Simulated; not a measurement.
Reactions of `[CH3][AlH][SiH2]S[SiH3]`.

Program: an electronic-structure code. Geometries: PBE0-D4/def2-TZVP. ΔE: electronic, gas phase. CBS: MP2 limit from def2 TZ/QZ plus the TZ coupled-cluster correction, frozen cores. This one scheme is used for every species, atoms too. No spin–orbit coupling; open shells (•) take unrestricted orbitals. Spin–orbit coupling would lower the free atoms: a little for Al, C, S, Si. For Br outer-core shells are correlated without core-valence functions, so the limit isn't a true one: a few kJ/mol of doubt a bond, and 10 to 20 or more in all where bonds break to atoms. Scalar relativity is left out up to krypton. Each species was taken in one conformer, which may not be the lowest. Close contacts that the SMILES don't draw, and that count in the energies: H···Al 1.98 Å in `[CH3][AlH][SiH2]S[SiH3]`; Br···Al 2.67 Å in `[CH3][AlH][SiH2]Br`.

**Question.** Order these by ΔE at CCSD(T)/CBS, lowest first. (Estimate.)
A. `[CH3][AlH][SiH2]S[SiH3]` + HBr → `[CH3][AlH][SiH2]Br` + `[SiH3]S`
B. `[CH3][AlH][SiH2]S[SiH3]` + `NC[SiH2]S` → `NC[SiH2]S[SiH3]` + `[CH3][AlH][SiH2]S`
C. `[CH3][AlH][SiH2]S[SiH3]` + `[SiH3]S` → `[SiH3]S[SiH2]S[SiH3]` + `[CH3][AlH2]`
D. `[CH3][AlH][SiH2]S[SiH3]` + `OCS` → `[SiH3]OCS` + `[CH3][AlH][SiH2]S`
E. `[CH3][AlH][SiH2]S[SiH3]` + H₂O → `O[SiH2]S[SiH3]` + `[CH3][AlH2]`
F. `[CH3][AlH][SiH2]S[SiH3]` + CH₃OH → `CO[SiH2][AlH][CH3]` + `[SiH3]S`
G. `[CH3][AlH][SiH2]S[SiH3]` → Al• + C• + 9 H• + S• + 2 Si•
H. `[CH3][AlH][SiH2]S[SiH3]` → `[CH3][AlH][S][SiH3]` + `[SiH2]`

**Answer.** E (-0.74 eV), C (-0.53 eV), A (-0.18 eV), D (-0.07 eV), F (+0.10 eV), B (+0.19 eV), H (+1.97 eV), G (+45.31 eV).

Largest T1 diagnostic: 0.018, for Al•.

Wall times of runs on species here (2 to 14 atoms): PBE0-D4/def2-TZVP relaxation (17 runs), 0.8 s to 2.4 min each on 2 to 4 threads, plus one NVIDIA H100 GPU for 2 of the runs; PBE0-D4/def2-TZVP vibrational analysis (9 runs), 0.8 s to 3.8 min each on 2 to 4 threads. They ran on various AMD EPYC, Arm Neoverse and Intel Xeon processors (where recorded). Some hosts and some GPUs were shared with other jobs. The program was a development build.
